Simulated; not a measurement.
Consider the ligand exchange at the Si–N bond: `C[SiH](N)I` + H–F → `C[SiH](F)I` + NH₃.

Program: an electronic-structure code. Geometries: PBE0-D4/def2-TZVP. ΔE: electronic, gas phase. CCSD(T)/CBS adds triple-zeta CCSD(T) − MP2 to the extrapolated MP2 energy (def2 sets, frozen cores). This one scheme is used for every species. Functionals use def2-TZVPP. HSE06 is defined as in plane-wave codes. Elements past krypton have def2 core potentials. For I outer-core shells are correlated without core-valence functions, which leaves a few kJ/mol of doubt a bond. One conformer a species, not always the lowest.

Task: Is it downhill or uphill in electronic energy at CCSD(T)/CBS, and by how much? (Best estimate.)

Result: Computed: Downhill: ΔE = -75.6 kJ/mol.

Task: What do these levels give: r2SCAN0-D4, HSE06-D4, PBE-QIDH, PBE0, HF/CBS(def2), MP2/CBS(def2)? (An estimate is asked.)

Result: Computed: r2SCAN0-D4 -78.2, HSE06-D4 -72.1, PBE-QIDH -74.3, PBE0 -76.2, HF/CBS(def2) -91.5, MP2/CBS(def2) -72.1 kJ/mol.

Task: What do rigid-rotor, harmonic-oscillator terms from PBE0-D4/def2-TZVP frequencies (298.15 K, 1 bar) make of the CCSD(T)/CBS value? (Best estimate.)

Result: Computed: ΔZPE = +3.8 kJ/mol, ΔH = -72.7 kJ/mol, ΔS = 6 J/(mol·K), ΔG = -74.5 kJ/mol.

Largest T1 diagnostic among the species: 0.009.

In def2-TZVPP, CCSD(T) changes the Hartree–Fock value by +13.2 kJ/mol (the triples alone add +1.9 kJ/mol) and MP2 changes it by +16.7 kJ/mol. The D4 term adds +6.8 kJ/mol with B3LYP and +3.8 kJ/mol with PBE0; it sums over pairs of atoms, weighted by their polarisabilities, and B3LYP, whose exchange is more repulsive, gets the larger term. Leaving LDA and LC-ωPBE aside and taking each functional with its dispersion term where it has one, the values, not all of them listed here, spread over 18.3 kJ/mol, from B97M-V to revPBE-D4. LDA lies +7.4 kJ/mol from PBE without D4.

B3LYP here is the variant with VWN-RPA as its local correlation; programs differ in this.

Wall-clock times of runs on species here (2 to 10 atoms): revPBE-D4/def2-TZVPP single point (4 runs), 0.15 to 1.6 s each; PBE-D4/def2-TZVPP single point (4 runs), 0.2 to 2.1 s each; LC-wPBE/def2-TZVPP single point (3 runs), 0.75 to 2.1 s each; B97M-V/def2-TZVPP single point (4 runs), 0.45 to 7.5 s each; PBE0-D4/def2-TZVP relaxation (4 runs), 0.76 to 19 s each; PBE0-D4/def2-TZVP vibrational analysis (4 runs), 1.2 s to 1.7 min each. They ran on 2 to 4 threads of various AMD EPYC, Arm Neoverse and Intel Xeon processors (where recorded). Some hosts were shared, so the times are rough. The program was a development build.
